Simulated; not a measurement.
`CO[B]([AlH2])[SiH3]` + `BNC` → `CN[BH][AlH2]` + `COB[SiH3]`  (formal exchange of groups at the Al–B bond)

Isolated molecules relaxed with PBE0-D4/def2-TZVP; ΔE leaves out vibrations. CBS: MP2 limit from def2 TZ/QZ plus the TZ coupled-cluster correction, frozen cores. DFT in def2-TZVPP. One conformer a species, not always the lowest.

`CO[B]([AlH2])[SiH3]`:

Z-matrix (Å, degrees):
```
C
O 1 1.411
H 1 1.097 2 111.0
H 1 1.092 2 109.1 3 -120.6
H 1 1.091 2 109.0 3 120.5
B 2 1.345 1 124.3 3 1.9
Si 6 2.043 2 115.2 1 178.4
Al 6 2.157 2 127.9 1 -1.5
H 7 1.494 6 108.7 2 -99.0
H 7 1.494 6 110.1 2 145.1
H 7 1.490 6 115.0 2 22.6
H 8 1.596 6 121.2 2 -85.6
H 8 1.595 6 121.4 2 102.2
```

`BNC`:

```xyz
9

B    -0.533   -0.738   -1.074
N     0.002   -0.494    0.177
C     0.397    0.785    0.718
H    -0.705    0.184   -1.821
H    -0.810   -1.864   -1.375
H     0.148   -1.267    0.808
H     0.205    1.559   -0.025
H    -0.167    1.030    1.623
H     1.462    0.805    0.968
```

`CN[BH][AlH2]`:

```xyz
11

C     0.081   -1.920    0.323
N     0.286   -0.532   -0.030
B    -0.592    0.525    0.170
Al    0.014    2.469   -0.469
H     0.123   -2.566   -0.559
H    -0.900   -2.026    0.785
H     0.840   -2.266    1.032
H     1.181   -0.363   -0.468
H    -1.637    0.242    0.697
H     1.455    2.637   -1.152
H    -0.853    3.801   -0.329
```

`COB[SiH3]`:

Cartesian coordinates in Å:
```
C -0.501 -0.502 2.009
O -0.201 0.245 0.843
B 0.072 -0.336 -0.334
Si 0.490 0.833 -1.934
H -1.493 -0.214 2.363
H 0.232 -0.257 2.780
H -0.479 -1.575 1.805
H 0.061 -1.542 -0.405
H 1.855 0.518 -2.448
H -0.466 0.541 -3.042
H 0.429 2.290 -1.637
```

| species | PBE0-D4 energy (Eh) |
| --- | --- |
| `CO[B]([AlH2])[SiH3]` | -674.56104 |
| `BNC` | -121.23653 |
| `CN[BH][AlH2]` | -364.13075 |
| `COB[SiH3]` | -431.66777 |

Problem. Work out ΔE.

Solution. ΔE = (-364.13075) + (-431.66777) − (-674.56104) − (-121.23653) = -0.00095 Eh = -2.5 kJ/mol. CCSD(T)/CBS gives -6.5 kJ/mol.

Largest T1 diagnostic among the species: 0.015.

The D4 term adds +4.0 kJ/mol with B3LYP and +2.3 kJ/mol with PBE0; it sums over pairs of atoms, weighted by their polarisabilities, and B3LYP, whose exchange is more repulsive, gets the larger term.

B3LYP here is the variant with VWN-RPA as its local correlation; programs differ in this.

Wall-clock times of runs on species here (9 to 13 atoms): PBE0-D4/def2-TZVPP single point (4 runs), 0.85 to 4 s each; PBE0-D4/def2-TZVP relaxation (4 runs), 4.7 to 44 s each; PBE0-D4/def2-TZVP vibrational analysis (3 runs), 28 s to 3.1 min each; CCSD(T)/def2-TZVPP single point (4 runs), 10 s to 8.4 min each. They ran on 2 to 4 threads of various Arm Neoverse and Intel Xeon processors. The hosts were shared, so the times are rough. The program was a development build.
